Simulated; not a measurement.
All-electron atom: Bk4+ in [Rn] 5f7. All-electron calculation, Dirac Kohn-Sham, PBE, spin-unpolarised, spherical densities, point nucleus; open shells fill j = l - 1/2 first. Program: a radial shooting solver on a logarithmic mesh with Libxc functionals. Some entries of the table are withheld. Estimate them.

orbital,occ.,eigenvalue (hartree),<1/r> (bohr^-1),<r^2> (bohr^2)
1s1/2,2,-4852.940,136.2,0.0002239
2s1/2,2,-926.2806,34.81,0.003271
2p1/2,2,(1),34.64,0.002228
2p3/2,4,(2),24.24,0.003388
3s1/2,2,-238.9562,12.56,0.02122
3p1/2,2,-224.4951,12.44,0.01897
3p3/2,4,-181.5416,9.677,0.02503
3d3/2,4,-159.3022,9.581,0.01865
3d5/2,6,-150.8760,9.058,0.02025
4s1/2,2,-63.95846,(3),0.09729
4p1/2,2,-57.35823,5.265,0.09648
4p3/2,4,-45.86077,4.319,0.1228
4d3/2,4,-35.56239,4.144,0.1205
4d5/2,6,-33.49202,3.960,0.1286
4f5/2,6,-19.93017,3.713,0.1185
4f7/2,8,-19.36683,3.644,0.1224
5s1/2,2,-15.79612,2.427,(4)
5p1/2,2,-13.13607,2.312,0.4338
5p3/2,4,-10.23934,1.955,0.5517
5d3/2,4,-6.37317,1.738,(5)
5d5/2,6,-5.93992,1.666,(6)
6s1/2,2,-3.55771,1.037,1.879
6p1/2,2,-2.74496,(7),2.279
6p3/2,4,-2.23382,(8),3.002
5f5/2,6,-1.75720,1.189,1.455
5f7/2,1,-1.69563,1.160,1.526

Answer. 
(1) 2p1/2 eigenvalue (hartree): -894.2840
(2) 2p3/2 eigenvalue (hartree): -710.4474
(3) 4s1/2 <1/r> (bohr^-1): 5.386
(4) 5s1/2 <r^2> (bohr^2): 0.4041
(5) 5d3/2 <r^2> (bohr^2): 0.6747
(6) 5d5/2 <r^2> (bohr^2): 0.7230
(7) 6p1/2 <1/r> (bohr^-1): 0.9311
(8) 6p3/2 <1/r> (bohr^-1): 0.7881

The run behind this took 0.21 s on one thread (processor not recorded).
